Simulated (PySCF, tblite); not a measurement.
One entry of a table of gas-phase calculations, keyed by method. Lists by class give the value and the number of equivalent atoms.

```json
{
 "formula": "C6H5NO",
 "smiles": "CC(=O)C#CCC#N",
 "inchi": "InChI=1S/C6H5NO/c1-6(8)4-2-3-5-7/h3H2,1H3",
 "charge": 0,
 "multiplicity": 1,
 "geometry_level": "GFN2-xTB",
 "atoms_angstrom": [
  ["C", -2.274, 0.816, 0.912],
  ["C", -1.793, -0.549, 0.495],
  ["O", -2.493, -1.527, 0.41],
  ["C", -0.383, -0.578, 0.201],
  ["C", 0.788, -0.675, -0.059],
  ["C", 2.206, -0.715, -0.358],
  ["C", 2.789, 0.597, -0.175],
  ["N", 3.234, 1.638, -0.027],
  ["H", -1.729, 1.14, 1.797],
  ["H", -2.074, 1.531, 0.116],
  ["H", -3.34, 0.785, 1.123],
  ["H", 2.358, -1.034, -1.395],
  ["H", 2.706, -1.427, 0.307]
 ],
 "electronic_structure_code": "PySCF",
 "results": {
  "GFN2-xTB geometry": {
   "point_group": "Cs",
   "rotational_constants_GHz": [5.367, 0.875, 0.76]
  },
  "PBE0/pcSseg-1 ground state and GIAO shieldings, non-relativistic": {
   "dipole_D": 1.13,
   "homo_eV": -8.04,
   "lumo_eV": -1.89,
   "shift_vs_computed_TMS_C_by_class_ppm": [
    [187.3, 1],
    [117.8, 1],
    [88.0, 1],
    [86.8, 1],
    [36.3, 1],
    [9.4, 1]
   ],
   "shift_vs_computed_TMS_H_by_class_ppm": [
    [3.41, 2],
    [2.44, 3]
   ],
   "shielding_other_nuclei_by_class_ppm": [
    ["N", -36.1, 1],
    ["O", -371.9, 1]
   ],
   "charges_hirshfeld_e_by_atom": [-0.12, 0.17, -0.22, -0.05, -0.01, -0.01, 0.09, -0.21, 0.06, 0.06, 0.06, 0.09, 0.09]
  },
  "GFN2-xTB harmonic vibrations, gas phase": {
   "strongest_ir_bands_cm-1_km_per_mol_modes": [
    [1059.6, 54.2, 1],
    [1213.9, 107.1, 1],
    [1365.4, 31.9, 1],
    [1746.2, 410.2, 1],
    [2345.4, 220.1, 1],
    [2418.6, 172.6, 1]
   ],
   "zpe_kcal_per_mol": 56.8
  }
 }
}
```

The zero-point energy, half the sum of the 33 harmonic wavenumbers, equals 19870 cm⁻¹ or 238 kJ/mol. With B = h/(8π²I), that is 505.379 GHz u Å² over I, the principal moments of inertia are 94.2, 577.3 and 665.2 u Å² (most abundant isotopes); the inertial defect Ic − Ia − Ib is -6.3 u Å² (zero for a rigid planar frame, negative otherwise). A dipole of 1.13 D is allowed in Cs, and pure rotational transitions are dipole-allowed. The dipole matches unit charges of opposite sign 0.24 Å apart (1 e·Å = 4.8032 D).

 NMR classes are plain means over equivalent atoms (diastereotopic ones count apart unless rotation or inversion swaps them), as if these changed places fast; in this geometry the members of some classes differ.

Wall times with 13 atoms in the input: PBE0/pcSseg-1 NMR shielding in PySCF, 12 s, on one thread of AMD EPYC 9R45. The hosts were shared, so the times are rough.
